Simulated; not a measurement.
Final energies of InCl in kcal/mol relative to the state "singlet", each level at its own relaxed geometry (unnamed code in def2-TZVP with def2 ECPs; correlated levels with the program's default frozen cores; open shells unrestricted; singlets unrestricted at PBE, unrestricted at r2SCAN, unrestricted at B3LYP (VWN5), unrestricted at PBE0, unrestricted at CCSD(T)). Multiplicity 5 is not shown (unconverged, doubtful, dissociated or too high). These are local relaxations, not a global search.

The multiplicity alone is fixed; the levels may sit in different spatial states of the open shells.

CCSD(T) started from a stationary point reached with PBE0/def2-TZVP with def2 ECPs, and so inherits that basin.

The structure taken as zero, at frozen-core CCSD(T)/def2-TZVP with def2 ECPs:

```xyz
2

In    -0.7417    -0.6335    -0.7061
Cl     0.7417     0.6335     0.7061
```
Charge 0, spin multiplicity 1.

```json
[
 {"state": "singlet", "ends at CCSD(T) as": "bonds of the start (C∞v)", "PBE": "0.0", "r2SCAN": "0.0", "B3LYP (VWN5)": "0.0", "PBE0": "0.0", "CCSD(T)": "0.0"},
 {"state": "triplet", "ends at CCSD(T) as": "bonds of the start (C∞v)", "PBE": "81.6", "r2SCAN": "77.8", "B3LYP (VWN5)": "83.3", "PBE0": "78.6", "CCSD(T)": "79.8"}
]
```

Frozen orbitals beyond the core potentials: 9. Spin–orbit coupling is left out, which matters for heavy atoms.
